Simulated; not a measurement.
Successive ionisation energies (eV) of one element, from differences of total energies of ions in their ground configurations, starting at charge 22: 584.12, 622.57, 653.81, 685.32, 717.06, 748.96, 928.17, 962.81, 997.24, 1040.7, 1076.3, 1111.6, 1299.6, 1341.8, 1592.7, 1661.3, 1730.9, 1801.4, 1872.9, 1945.3, 2018.6, 2110.9. All-electron calculation, scalar-relativistic Kohn-Sham, PBEsol, spin-polarised, spherical densities, finite nucleus; open shells are filled with parallel spins first (spin-orbit coupling, left out, can overturn this in heavy ions); Fermi nuclear charge, rms radius 5.8153 fm. Program: a radial shooting solver on a logarithmic mesh with Libxc functionals. Which element is it?

Answer. Curium (Z = 96). The first species listed is Cm22+ in [Xe] 4f14 5d6, the last Cm43+ in [Kr] 4d10 4f7.

Run times: 23 timed runs behind this took 0.21 to 0.3 s of wall time each (median 0.26 s), on one thread (processor not recorded).
